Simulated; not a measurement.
`[SiH3][SiH2][SeH]` + `C[SiH2]N` → `C[SiH](N)[SeH]` + `[SiH3][SiH3]`  (formal exchange of groups at the Se–Si bond)

Program: an electronic-structure code. Geometries: PBE0-D4/def2-TZVP. ΔE: electronic, gas phase. CCSD(T)/CBS adds triple-zeta CCSD(T) − MP2 to the extrapolated MP2 energy (def2 sets, frozen cores). For Se outer-core shells are correlated without core-valence functions, which leaves a few kJ/mol of doubt a bond. Scalar relativity is left out up to krypton. One conformer a species, not always the lowest.

```
            species  CCSD(T)/CBS(def2) energy (Eh)
`[SiH3][SiH2][SeH]`                    -2982.48284
         `C[SiH2]N`                     -386.08232
   `C[SiH](N)[SeH]`                    -2786.82655
     `[SiH3][SiH3]`                     -581.74359
```

(1) Work out ΔE.

Largest T1 diagnostic among the species: 0.013.

## Answers

(1) ΔE = (-2786.82655) + (-581.74359) − (-2982.48284) − (-386.08232) = -0.00498 Eh = -13.1 kJ/mol.

Wall times of runs on species here: PBE0-D4/def2-TZVP vibrational analysis (3 runs), 20 s to 3 min each. They ran on 2 threads of Arm Neoverse V1 (where recorded). Some shared hosts; development build.
